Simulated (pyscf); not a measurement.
Optimised with ωB97X-D3(BJ)/def2-SVP in PySCF.

Problem. Estimate by transition-state theory (the high-pressure limit) the rate constant of `[OH][Si]([OH])([OH])[O][CH]([F])[F]` → `[O]=[CH][F]` + `[OH][Si]([OH])([OH])[F]` (singlet surface; C–F, O–Si broken, F–Si formed) at 1200 K, with ωB97M-D3(BJ)/def2-TZVP energies (ideal gas, 1 atm, RRHO with modes under 100 cm⁻¹ raised to 100, one conformer, R ln 2 for chiral ones without a mode under 150 cm⁻¹; no tunnelling).

Solution. The electronic barrier is 32.0 kcal/mol and the thermal terms add +6.7, so ΔG‡ = 38.7 kcal/mol. With k_BT/h = 2.50e+13 s⁻¹ and RT = 2.385 kcal/mol, k = 2.2e+06 s⁻¹, a half-life of 3.1e-07 s through this channel alone. Wigner's tunnelling factor for 306i cm⁻¹ would be 1.01. A shift of 1 kcal/mol in the barrier changes k by a factor 1.5. On the product side the descent ends in a complex (not fully relaxed), 5.3 kcal/mol under the separated species and 39.5 kcal/mol under the saddle at ωB97X-D3(BJ)/def2-TZVP. This is the saddle that the search found; another between the same sides may lie lower.
